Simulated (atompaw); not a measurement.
## Pseudopotential generation for Ba: PAW (atompaw), PBEsol, scalar-relativistic.

```
Element                 : Ba (Z = 56)
Generator               : atompaw 4.2.0.5
Type                    : PAW
Functional              : PBEsol
Relativity              : scalar-relativistic
Frozen core             : [Xe]
Valence charge          : 2
Reference configuration : 5d0 6s2 6p0
Partial waves           : 6s (bound): rc 3.00 bohr; 6s channel at 0.15 Ry: rc 3.00 bohr; 6p (bound, empty): rc 3.00 bohr; 6p channel at 3.85 Ry: rc 3.00 bohr; 5d (bound, empty): rc 3.00 bohr; 5d channel at 1.75 Ry: rc 3.00 bohr
Local potential         : troulliermartins scheme with l = 3 at -0.5 Ry, radius 2.05 bohr
Core correction         : smooth core density matched at 1.70 bohr
Augmentation charge     : sinc compensation charge, radius 2.45 bohr; PAW radius 3.00 bohr; waves and projectors: custom rrkj vanderbiltortho
```

All-electron outer shells of the reference configuration (PBEsol, scalar-relativistic, ld1.x):

```json
{"shell": "5s", "level (eV)": "-33.70", "outermost node (bohr)": "0.80", "outermost maximum (bohr)": "1.47"}
{"shell": "5p", "level (eV)": "-18.74", "outermost node (bohr)": "0.86", "outermost maximum (bohr)": "1.67"}
{"shell": "6s", "level (eV)": "-3.25", "outermost node (bohr)": "1.97", "outermost maximum (bohr)": "4.16"}
{"shell": "5d", "level (eV)": "-2.03", "outermost node (bohr)": "1.00", "outermost maximum (bohr)": "2.49"}
{"shell": "6p", "level (eV)": "-1.23", "outermost node (bohr)": "2.36", "outermost maximum (bohr)": "5.40"}
```

(1) Does the generator finish with these settings?

Results:

(1) No. atompaw 4.2.0.5 stopped with "atompaw: The overlap operator has at least one negative eigenvalue!": the overlap operator built from these waves and projectors is not positive definite.

Timing: the atompaw run behind this lasted 4.5 s of wall time on one thread (processor not recorded).
